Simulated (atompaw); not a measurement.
## Cutoff test, N, PAW (atompaw)

| Quantity | Value |
| --- | --- |
| Element | nitrogen (N) |
| Generator | atompaw 4.2.0.5 |
| Type | PAW |
| Functional | PBEsol |
| Relativity | scalar-relativistic |
| Frozen core | [He] |
| Valence charge | 5 |
| Reference configuration | 2s2 2p2 (charge +1) |
| Partial waves | 2s (bound): rc 2.15 bohr; 2s channel at -1.55 Ry: rc 2.15 bohr; 2p (bound): rc 2.15 bohr; 2p channel at 1.5 Ry: rc 2.15 bohr; 3d channel at 0.15 Ry: rc 2.15 bohr |
| Local potential | troulliermartins scheme with l = 3 at 0.5 Ry, radius 1.60 bohr |
| Core correction | smooth core density matched at 1.96 bohr |
| Augmentation charge | sinc compensation charge, radius 2.05 bohr; PAW radius 2.15 bohr; waves and projectors: custom rrkj gramschmidtortho |

The pseudo-atom Hamiltonian at the reference potential is diagonalised in spherical Bessel functions j_l(qr) that vanish at 20 bohr, with q² up to the cutoff. All-electron valence levels (Ry): 2s -2.3744, 2p -1.5139.

Question: How do the lowest levels (Ry) of each channel move with the cutoff, and are there ghosts?

Answer:

| cutoff (Ry) | s #1 | p #1 | d #1 | f #1 | Σ f·Δε (mRy) |
| --- | --- | --- | --- | --- | --- |
| 8 | -2.3692 | -1.2423 | -0.1374 | -0.0425 | 553.9 |
| 10 | -2.3731 | -1.4303 | -0.1377 | -0.0425 | 169.8 |
| 12 | -2.3742 | -1.4947 | -0.1378 | -0.0425 | 38.9 |
| 15 | -2.3743 | -1.5128 | -0.1379 | -0.0425 | 2.7 |
| 18 | -2.3743 | -1.5137 | -0.1379 | -0.0425 | 0.8 |
| 21 | -2.3744 | -1.5137 | -0.1379 | -0.0425 | 0.7 |
| 25 | -2.3744 | -1.5138 | -0.1379 | -0.0425 | 0.3 |
| 400 | -2.3744 | -1.5140 | -0.1379 | -0.0425 | 0.0 |

Result: no extra level below or beside the all-electron valence levels (s, p, d, f tested); 10 mRy is reached at 15 Ry and 1 mRy at 18 Ry.

Cost: the atompaw run behind this took 0.85 s of wall time on one thread (processor not recorded).
